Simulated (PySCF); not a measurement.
**Identify the compound**

An unknown has the formula C5H11N3Si. Its calculated NMR data are:

1H NMR (400 MHz, computed): δ 4.59 (s, 3H), 4.41 (q, 2H), 2.49 (s, 3H), 1.39 (t, 3H).

13C{1H} NMR (computed): δ 145.4 (C), 137.4 (C), 44.2 (CH2), 18.4 (CH3), 11.2 (CH3).

PySCF 2.14.0 with density-fitted response routines calculation with geometry: GFN2-xTB and PBE0/pcSseg-1 with gauge-including orbitals; one computed conformer, averaged over atoms made equivalent by symmetry, fast rotation or ring inversion, non-relativistic, isolated molecule.

Chemical shifts δ = σref − σ; 1H (σ = 31.72 ppm), 13C (σ = 186.93 ppm) vs TMS, all at this level.

Question: What is the structure?

Answer: 
The formula gives 3 degrees of unsaturation (1 ring in the answer). 5 carbon signals for 5 carbons: no two carbons are equivalent. Carbon types of the structure: 2 × C, 1 × CH2, 2 × CH3, leaving 3 H on heteroatoms. δC 145.4, 137.4: substituted aromatic carbon next to a ring nitrogen. δC 44.2: sp3 CH2 bonded to N; pulled downfield by the heteroatom. δC 18.4: methyl carbon; a saturated carbon with 1 carbon neighbour and no heteroatom attached. δC 11.2: methyl carbon on an aromatic ring; a saturated carbon with 1 carbon neighbour and no heteroatom attached. δH 4.41: hydrogen on an sp3 CH2 bonded to N; its carbon carries N, which withdraws density. δH 2.49: hydrogen on a methyl carbon on an aromatic ring; benzylic-type position, deshielded by the ring. δH 1.39: hydrogen on a methyl carbon.

Structure: `Cc1n(CC)nnc1[SiH3]`.

This is the structure that produced the data.

Shifts are as computed. Against solution values, carbons near 30 ppm lie about +3 ppm off and those near 130 ppm about +5 ppm. Of 1211 compounds with measured shifts, 218 miss one by over three times the rms of a fit or turn the order of signals round; such compounds aren't used in these exercises. No couplings were computed; multiplicities are counted from neighbouring protons, with m where these are inequivalent, close in shift, in a saturated or five-membered ring or joined by F or P, and br s for small geminal =CH2 splittings.

Timing: the PBE0/pcSseg-1 NMR shielding run behind this (20 atoms in its input) took 2.5 min (wall time) on one thread (processor not recorded).
